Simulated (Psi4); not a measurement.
Psi4 input (wB97X-D/6-31G*):

```
memory 1500 MB

molecule {
1 2
Si   -3.24254500    0.12090800    0.65960500
O    -1.69788200   -0.41151600    0.45070000
C    -0.62734100    0.42395300    0.03877300
C     0.62734100   -0.42395300   -0.03877300
O     1.69788200    0.41151600   -0.45070000
Si    3.24254500   -0.12090800   -0.65960500
H    -3.29696100    1.18623400    1.69229300
H    -3.78359900    0.67637500   -0.60650900
H    -4.03130200   -1.05099700    1.08649900
H    -0.47152400    1.24041800    0.75215800
H    -0.83045300    0.86436200   -0.94336600
H     0.83045300   -0.86436200    0.94336600
H     0.47152400   -1.24041800   -0.75215800
H     3.78359900   -0.67637500    0.60650900
H     4.03130200    1.05099700   -1.08649900
H     3.29696100   -1.18623400   -1.69229300
symmetry c1
no_reorient
no_com
}

set {
  basis 6-31G*
  reference uks
  scf_type df
  df_basis_scf def2-universal-jkfit
  dft_radial_points 99
  dft_spherical_points 590
  e_convergence 1e-8
  d_convergence 1e-7
  maxiter 150
}

e = energy('wb97x-d')
print_out(f'\nFINAL {e:.10f} DIPOLE {variable("CURRENT DIPOLE")[0]:.6f} {variable("CURRENT DIPOLE")[1]:.6f} {variable("CURRENT DIPOLE")[2]:.6f}\n')
```

From the output:

```
      66A      0.591004    67A      0.598238    68A      0.604375
      69A      0.630919    70A      0.669408    71A      0.745793
      72A      0.766747    73A      0.769210    74A      0.772519
      75A      0.799842    76A      0.830914    77A      0.843184
      78A      0.933085    79A      0.976890    80A      0.993788
      81A      1.023959    82A      1.034402    83A      1.052832
      84A      1.055830    85A      1.074009    86A      1.114937
      87A      1.124203    88A      1.146209    89A      1.260876
      90A      1.296621    91A      1.303154    92A      1.420946
      93A      1.531311    94A      1.578430    95A      1.684244
      96A      1.706195    97A      1.739433    98A      1.772920
      99A      1.847614   100A      1.866252   101A      1.904414
     102A      1.956509   103A      1.999740   104A      2.159371
     105A      2.229140   106A      2.241019   107A      2.321919
     108A      2.463149   109A      2.524846   110A      2.589209
     111A      2.740704   112A      2.773877   113A      2.852124
     114A      2.867690   115A      3.635563   116A      3.809518
     117A      4.094384   118A      4.322392

    Final Occupation by Irrep:
              A
    DOCC [    32 ]
    SOCC [     1 ]
    NA   [    33 ]
    NB   [    32 ]

  @DF-UKS Final Energy:  -811.20389824683957

   => Energetics <=

    Nuclear Repulsion Energy =            361.1108338494114491
    One-Electron Energy =               -1824.3396751474092525
    Two-Electron Energy =                 704.0328472241408235
    DFT Exchange-Correlation Energy =     -52.0008975072421862
    Empirical Dispersion Energy =          -0.0070066657403763
    VV10 Nonlocal Energy =                  0.0000000000000000
    Total Energy =                       -811.2038982468395716

  UHF NO Occupations:
  HONO-2 :   31  A 1.9995852
  HONO-1 :   32  A 1.9992434
  HONO-0 :   33  A 1.0000000
  LUNO+0 :   34  A 0.0007566
  LUNO+1 :   35  A 0.0004148
  LUNO+2 :   36  A 0.0000916
  LUNO+3 :   37  A 0.0000877

Computation Completed

Properties will be evaluated at   0.000000,   0.000000,   0.000000 [a0]

Properties computed using the SCF density matrix

 Multipole Moments:

 ------------------------------------------------------------------------------------
     Multipole            Electronic (a.u.)      Nuclear  (a.u.)        Total (a.u.)
 ------------------------------------------------------------------------------------

 L = 1.  Multiply by 2.5417464519 to convert [e a0] to [Debye]
 Dipole X            :          0.0000005            0.0000000            0.0000005
 Dipole Y            :         -0.0000000            0.0000000           -0.0000000
 Dipole Z            :         -0.0000001            0.0000000           -0.0000001
 Magnitude           :                                                    0.0000005

 ------------------------------------------------------------------------------------

FINAL -811.2038982468 DIPOLE 0.000000 -0.000000 -0.000000

*** Psi4 exiting successfully. Buy a developer a beer!
```

The dipole moment of an ion depends on the origin.

The geometry given is a B3LYP-D3(BJ)/def2-TZVP minimum of the species of charge 0 and multiplicity 1, not of this state.
